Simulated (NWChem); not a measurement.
System: InNH6; SMILES of its parts N.[InH3]

The following NWChem deck was run.

```
start job
memory heap 200 mb stack 900 mb global 1100 mb
geometry units angstroms noautoz
  In     0.000000     0.000000    -0.427670
  H      1.234368     1.234368    -0.615902
  H      0.451810    -1.686179    -0.615902
  H     -1.686179     0.451810    -0.615902
  N      0.000000     0.000000     1.989844
  H     -0.676113    -0.676113     2.368438
  H     -0.247474     0.923587     2.368438
  H      0.923587    -0.247474     2.368438
end
basis spherical
  * library sto-3g
end
dft
  xc pbe0
  iterations 150
  mulliken
end
task dft energy
```

Output (shortened):

```
             Northwest Computational Chemistry Package (NWChem) 7.3.0
             --------------------------------------------------------

 C3V symmetry detected

                             Geometry "geometry" -> ""
                             -------------------------

 Output coordinates in angstroms (scale by  1.889725989 to convert to a.u.)

  No.       Tag          Charge          X              Y              Z
 ---- ---------------- ---------- -------------- -------------- --------------
    1 In                  49.0000     0.00000000     0.00000000    -0.39913268
    2 H                    1.0000     1.23436843     1.23436843    -0.58736468
    3 H                    1.0000     0.45181020    -1.68617863    -0.58736468
    4 H                    1.0000    -1.68617863     0.45181020    -0.58736468
    5 N                    7.0000     0.00000000     0.00000000     2.01838132
    6 H                    1.0000    -0.67611269    -0.67611269     2.39697532
    7 H                    1.0000    -0.24747442     0.92358711     2.39697532
    8 H                    1.0000     0.92358711    -0.24747442     2.39697532

 Effective nuclear repulsion energy (a.u.)     162.8845780783

      Symmetry information
      --------------------

 Group name             C3v
 Group number             17
 Group order               6
 No. of unique centers     4

                                 NWChem DFT Module
                                 -----------------

 Summary of "ao basis" -> "ao basis" (spherical)
 ------------------------------------------------------------------------------
       Tag                 Description            Shells   Functions and Types
 ---------------- ------------------------------  ------  ---------------------
 In                          sto-3g                 11       27   5s4p2d
 H                           sto-3g                  1        1   1s
 N                           sto-3g                  3        5   2s1p

      Symmetry analysis of basis
      --------------------------

        a1         16
        a2          0
        e          22

  Rotation of axis

            General Information
            -------------------
          SCF calculation type: DFT
          Wavefunction type:  closed shell.
          No. of atoms     :     8
          No. of electrons :    62
           Alpha electrons :    31
            Beta electrons :    31
          Charge           :     0
          Spin multiplicity:     1
          Use of symmetry is: on ; symmetry adaption is: on
          Maximum number of iterations: 150
          AO basis - number of functions:    38
                     number of shells:    20
          Convergence on energy requested:  1.00D-06
          Convergence on density requested:  1.00D-05
          Convergence on gradient requested:  5.00D-04

              XC Information
              --------------
                         PBE0 Method XC Functional
                     Hartree-Fock (Exact) Exchange  0.250
          PerdewBurkeErnzerhof Exchange Functional  0.750
            Perdew 1991 LDA Correlation Functional  1.000 local
           PerdewBurkeErnz. Correlation Functional  1.000 non-local

             Grid Information
             ----------------
          Grid used for XC integration:  medium
          Radial quadrature: Mura-Knowles
          Angular quadrature: Lebedev.
          Tag              B.-S. Rad. Rad. Pts. Rad. Cut. Ang. Pts.
          ---              ---------- --------- --------- ---------
          In                  1.55      123           8.0       590
          H                   0.35       45          10.0       434
          N                   0.65       49           8.0       434
          Grid pruning is: on
          Number of quadrature shells:   262
          Spatial weights used:  Erf1

      Superposition of Atomic Density Guess
      -------------------------------------

 Sum of atomic energies:       -5739.19950110

      Non-variational initial energy
      ------------------------------

 Total energy =   -5739.060098
 1-e energy   =   -8278.635932
 2-e energy   =    2376.691256
 HOMO         =      -0.188570
 LUMO         =       0.300083

      Symmetry analysis of molecular orbitals - initial
      -------------------------------------------------

  Numbering of irreducible representations:

     1 a1          2 a2          3 e

  Orbital symmetries:

     1 a1          2 a1          3 e           4 e           5 a1
     6 a1          7 e           8 e           9 a1         10 e
    11 e          12 a1         13 e          14 e          15 a1
    16 a1         17 e          18 e          19 a1         20 a1
    21 e          22 e          23 a1         24 e          25 e
    26 a1         27 e          28 e          29 a1         30 e
    31 e          32 a1         33 a1         34 e          35 e
    36 a1         37 e          38 e

     ---------------------------------------------
      Total Density - Mulliken Population Analysis
     ---------------------------------------------

    Atom       Charge   Shell Charges
 -----------   ------   -------------------------------------------------------
    1 In  49    48.42   2.00  2.00  6.00  2.00  5.99  2.01  5.97  1.12  1.38 10.00  9.94
    2 H    1     1.28   1.28
    3 H    1     1.28   1.28
    4 H    1     1.28   1.28
    5 N    7     7.47   2.00  1.60  3.87
    6 H    1     0.75   0.75
    7 H    1     0.75   0.75
    8 H    1     0.75   0.75

[...]
```

Level: PBE0/STO-3G, non-relativistic. Coordinates come from a PBE-D3(BJ)/def2-SVP (def2 core potentials past Kr) optimisation.
